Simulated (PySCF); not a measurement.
Isomers of C5H15GeN.

All values: PBE0/def2-SVPD (PySCF) at PBE0-D3(BJ)/def2-SVP geometries, gas phase, one conformer each. Core orbitals are frozen in the response; Δα² is half the sum of the squared differences of the principal polarisabilities. The calculation is non-relativistic, for germanium too.

Question: Rank by HOMO energy, lowest first.
A. `[CH3:1][NH:2][GeH2:3][C:4]([CH3:5])([CH3:6])[CH3:7]` with C1–N2–Ge3–C4 165°
B. `[CH3:1][CH:2]([CH3:3])[CH2:4][N:5]([CH3:6])[GeH3:7]` with C1–C2–C4–N5 60°, C2–C4–N5–C6 -165°
C. `[CH3:1][CH2:2][CH2:3][CH2:4][CH2:5][NH:6][GeH3:7]` with C1–C2–C3–C4 180°, C2–C3–C4–C5 180°, C3–C4–C5–N6 -179°, C4–C5–N6–Ge7 162°
D. `[CH3:1][CH2:2][CH2:3][GeH2:4][N:5]([CH3:6])[CH3:7]` with C1–C2–C3–Ge4 -178°, C2–C3–Ge4–N5 55°, C3–Ge4–N5–C6 56°

Answer: C (-6.59 eV), A (-6.46 eV), B (-6.17 eV), D (-6.04 eV).

Question: Rank by polarisability anisotropy Δα, lowest first.
A. `[CH3:1][CH2:2][CH2:3][CH2:4][N:5]([CH3:6])[GeH3:7]` with C1–C2–C3–C4 179°, C2–C3–C4–N5 174°, C3–C4–N5–C6 -172°
B. `[CH3:1][NH:2][GeH2:3][C:4]([CH3:5])([CH3:6])[CH3:7]` with C1–N2–Ge3–C4 165°
C. `[CH3:1][CH:2]([CH3:3])[CH2:4][N:5]([CH3:6])[GeH3:7]` with C1–C2–C4–N5 60°, C2–C4–N5–C6 -165°
D. `[CH3:1][CH2:2][CH2:3][CH2:4][CH2:5][NH:6][GeH3:7]` with C1–C2–C3–C4 180°, C2–C3–C4–C5 180°, C3–C4–C5–N6 -179°, C4–C5–N6–Ge7 162°

Answer: C (2.53 Å³), B (3.53 Å³), A (3.82 Å³), D (5.90 Å³).

All values together:

| SMILES | μ (D) | HOMO (eV) | LUMO (eV) | α (Å³) | Δα (Å³) | ΔSCF removal energy (eV) |
| --- | --- | --- | --- | --- | --- | --- |
| CCCCC[NH][GeH3] | 0.82 | -6.59 | 0.35 | 15.56 | 5.90 | 8.49 |
| CC(C)C[N](C)[GeH3] | 0.40 | -6.17 | 0.35 | 15.28 | 2.53 | 7.92 |
| CCCC[N](C)[GeH3] | 0.55 | -6.13 | 0.39 | 15.40 | 3.82 | 7.91 |
| C[NH][GeH2][C](C)(C)C | 0.70 | -6.46 | 0.48 | 15.34 | 3.53 | 8.34 |
| CC[CH2][GeH2][N](C)C | 0.47 | -6.04 | 0.56 | 15.43 | 3.39 | 7.84 |

Conformers: `[CH3:1][CH2:2][CH2:3][CH2:4][CH2:5][NH:6][GeH3:7]` with C1–C2–C3–C4 180°, C2–C3–C4–C5 180°, C3–C4–C5–N6 -179°, C4–C5–N6–Ge7 162°; `[CH3:1][CH:2]([CH3:3])[CH2:4][N:5]([CH3:6])[GeH3:7]` with C1–C2–C4–N5 60°, C2–C4–N5–C6 -165°; `[CH3:1][CH2:2][CH2:3][CH2:4][N:5]([CH3:6])[GeH3:7]` with C1–C2–C3–C4 179°, C2–C3–C4–N5 174°, C3–C4–N5–C6 -172°; `[CH3:1][NH:2][GeH2:3][C:4]([CH3:5])([CH3:6])[CH3:7]` with C1–N2–Ge3–C4 165°; `[CH3:1][CH2:2][CH2:3][GeH2:4][N:5]([CH3:6])[CH3:7]` with C1–C2–C3–Ge4 -178°, C2–C3–Ge4–N5 55°, C3–Ge4–N5–C6 56°.

Q: By how much does the ΔSCF value exceed −ε(HOMO) over the species that have both?

A: By 1.76 to 1.90 eV, 1.82 eV on average, over 5 species.

Time and hardware: 5 timed runs behind this (TDDFT PBE0/def2-SVPD; inputs of 22 atoms) took 2.2 to 4.3 min of wall time each (median 3 min), on one thread of various Arm Neoverse and Intel Xeon processors. The hosts were shared with other jobs.
